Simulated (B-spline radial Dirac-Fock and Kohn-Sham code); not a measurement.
# Internal conversion coefficients of Fr at 64.9 keV

Z = 87 (francium), transition energy 64.9 keV. Model: a Dirac-Hartree-Slater potential of the neutral atom with a Latter tail (no hole, which puts coefficients of high multipoles low close above an edge), finite nucleus with surface currents. Program: a radial finite-basis atomic code. The K shell is not open to conversion at this energy. Subshells that would emit electrons below 1 keV are left out.

```
subshell  electron energy (keV)       E1     E4        E5      M2        M5
      L1                  46.26    0.108    619      8420     153    187000
      L2                  46.99   0.0748  21800    329000    14.2     28900
      L3                  49.87   0.0780  16300    243000    54.2  2.96e+06
      M1                  60.25   0.0251    247      4060    40.8    111000
      M2                  60.57   0.0163   7930    147000    4.23     15800
      M3                  61.24   0.0180   5410     91000    15.5  1.38e+06
      M4                  61.76  0.00190   2420    138000   0.263     33600
      M5                  61.90  0.00219   2510    122000  0.0163    373000
   total                           0.345  63900  1.27e+06     303  5.81e+06
```

Question: For a pure M5 transition, what fraction of decays emits a photon?

Answer: 1/(1 + α) = 1.72e-07 with the total α = 5.81e+06; the total includes the outer subshells that are not listed.

Values without a named source are computed, but for edge energies of neutral atoms, which are taken from tables.
